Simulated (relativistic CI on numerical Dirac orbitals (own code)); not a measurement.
# Calculated levels, Mt CVIII

Method of calculation: Dirac-Coulomb-Breit CI, KLI orbitals optimised for each configuration, model QED (radiative potential, 1s self-energy scaled to tabulated hydrogen-like ionisation energies), unscaled Slater integrals (own radial code, finite nucleus).

CI space: 1s2, 1s 2s, 1s 2p, 1s 3s, 1s 3p, 1s 3d, 1s 4s, 1s 4p, 1s 4d, 1s 4f, 1s 5s, 1s 5p, 1s 5d, 1s 5f, 1s 5g, 1s 6s, 1s 6p, 1s 6d, 2s2. Levels of other configurations are missing.

```
No.  Configuration  Term  J  E (10³ cm⁻¹)    %  Landé g  Lifetime (s)
  1            1s2    1S  0             0  100                       
  2          1s 2s    3S  1       1165439  100    1.676      1.13e-15
  3          1s 2p   3P°  1       1165998   67    1.007      1.64e-17
  4          1s 2p   3P°  0       1168020  100                       
  5          1s 2s    1S  0       1168952  100                       
  6          1s 2p   3P°  2       1250559  100    1.307      6.41e-16
  7          1s 2p   1P°  1       1251166   67    1.189      1.08e-17
  8          1s 3s    3S  1       1408575  100    1.715      3.38e-16
  9          1s 3p   3P°  1       1408646   67    1.047      5.79e-17
 10          1s 3p   3P°  0       1409142  100               1.85e-16
 11          1s 3s    1S  0       1409490  100               3.93e-16
 12          1s 3p   3P°  2       1433868  100    1.342      4.87e-16
 13          1s 3d    3D  2       1433894   60    0.941      8.63e-17
 14          1s 3d    3D  1       1434005  100    0.580      9.10e-17
 15          1s 3p   1P°  1       1434068   67    1.248      3.40e-17
 16          1s 3d    3D  3       1439421  100    1.218      1.14e-16
 17          1s 3d    1D  2       1439483   60    1.111      1.07e-16
 18          1s 4s    3S  1       1489497  100    1.728      5.61e-16
 19          1s 4p   3P°  1       1489516   67    1.060      1.39e-16
 20          1s 4p   3P°  0       1489706  100               3.33e-16
 21          1s 4s    1S  0       1489856  100               6.24e-16
 22          1s 4p   3P°  2       1499935  100    1.355      7.80e-16
 23          1s 4d    3D  2       1499949   60    0.954      1.93e-16
 24          1s 4d    3D  1       1499996  100    0.601      2.05e-16
 25          1s 4p   1P°  1       1500021   67    1.269      7.83e-17
 26          1s 4f   3F°  3       1502308   57    0.944      4.72e-16
 27          1s 4d    3D  3       1502311  100    1.231      2.62e-16
 28          1s 4f   3F°  2       1502327  100    0.728      4.73e-16
 29          1s 4d    1D  2       1502339   60    1.130      2.41e-16
 30          1s 4f   3F°  4       1503402  100    1.168      5.11e-16
 31          1s 4f   1F°  3       1503415   57    1.078      5.11e-16
 32          1s 5s    3S  1       1525328  100    1.734      9.57e-16
 33          1s 5p   3P°  1       1525335   67    1.066      2.73e-16
 34          1s 5p   3P°  0       1525428  100               5.86e-16
 35          1s 5s    1S  0       1525504  100               1.04e-15
 36          1s 5p   3P°  2       1530564  100    1.361      1.28e-15
 37          1s 5d    3D  2       1530572   60    0.960      3.66e-16
 38          1s 5d    3D  1       1530596  100    0.611      3.91e-16
 39          1s 5p   1P°  1       1530609   67    1.279      1.51e-16
 40          1s 5f   3F°  3       1531782   57    0.950      8.92e-16
 41          1s 5d    3D  3       1531783  100    1.237      5.01e-16
 42          1s 5f   3F°  2       1531792  100    0.737      8.93e-16
 43          1s 5d    1D  2       1531798   60    1.138      4.57e-16
 44          1s 5g    3G  4       1532346   55    0.952      1.62e-15
 45          1s 5f   3F°  4       1532346  100    1.175      9.70e-16
```

Energies count from the lowest computed level; ° marks odd parity; lifetimes are radiative, by E1, M1, E2, M2 decay to levels of this space only; some are left blank where a channel outside the calculation adds to the decay or the decay crosses a small, uncertain gap.

The mean weight of the leading LS term, summed over parents, in these 45 levels is 85 %, and that of the leading jj configuration (from the same eigenvectors) 100 %, so jj coupling describes them better and the LS labels are nominal.

At this charge energies of transitions that change n are usually good to better than 1 %, and those within a shell (Δn = 0) to a few per cent.

LS names give the leading component of a level, which can be under half, so a name can repeat, a term be missing and a line seem to break the LS rules.

A run of the calculation behind this took 2.1 s of wall time on one thread (processor not recorded).
